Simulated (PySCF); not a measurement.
Screening by computed properties: pick the candidate that meets the target.

Species are written as SMILES; each is one conformer at its optimised geometry, gas phase, non-relativistic unless stated. Electronic properties by PySCF.

The conformers computed, where there is a choice (atom-mapped SMILES and torsion angles):
- `[Cl:1][CH:2]([Cl:3])[C@H:4]1[CH2:5][O:6]1`: Cl1–C2–C4–C5 96°
- `[CH3:1][NH:2][Si@@H:3]([NH2:4])[CH2:5][SiH3:6]`: C1–N2–Si3–N4 145°, N2–Si3–C5–Si6 29°, H–N4–Si3–N2 156°, H–N4–Si3–N2 -59°

(1) Wanted: lowest triplet excitation (Tamm–Dancoff) above 5 eV (TDA CAM-B3LYP/def2-SVPD) and static isotropic polarisability below 80 au (CAM-B3LYP/def2-SVPD), at PBE0-D3(BJ)/def2-SVP geometries. Which candidate meets both?
A. `[Si@H](N)(C[SiH3])NC`
B. `ClC(Cl)[C@@H]1OC1`
C. `C1CCC[Se]CC1`
D. `Clc1cccc2ccccc12`

(2) Wanted: lowest singlet excitation between 4.6 eV and 6.6 eV (TDDFT CAM-B3LYP/def2-SVPD) and HOMO energy above -7.8 eV (CAM-B3LYP/def2-SVPD), at PBE0-D3(BJ)/def2-SVP geometries. Which candidate meets both?
A. `[Si@H](N)(C[SiH3])NC`
B. `C1CCC[Se]CC1`
C. `Clc1cccc2ccccc12`
D. `ClC(Cl)[C@@H]1OC1`

## Answers

(1) B. Computed values:
```
             species  lowest triplet excitation (Tamm–Dancoff)  static isotropic polarisability
    Clc1cccc2ccccc12                                   2.96 eV                         130.5 au
        C1CCC[Se]CC1                                   4.34 eV                          96.7 au
[Si@H](N)(C[SiH3])NC                                   5.97 eV                          94.6 au
   ClC(Cl)[C@@H]1OC1                                   6.40 eV                          65.5 au
```

(2) B. Computed values:
```csv
species,lowest singlet excitation,HOMO energy
Clc1cccc2ccccc12,4.50 eV,-7.57 eV
C1CCC[Se]CC1,4.76 eV,-7.18 eV
[Si@H](N)(C[SiH3])NC,6.20 eV,-7.97 eV
ClC(Cl)[C@@H]1OC1,7.03 eV,-9.87 eV
```

Run times: 4 timed runs behind this (TDDFT CAM-B3LYP/def2-SVPD; inputs of 10 to 19 atoms) took 54 s to 4.2 min of wall time each, on 1 to 2 threads of Intel Xeon 6975P-C or Intel Xeon Platinum 8259CL (where recorded). Some hosts were shared with other jobs.
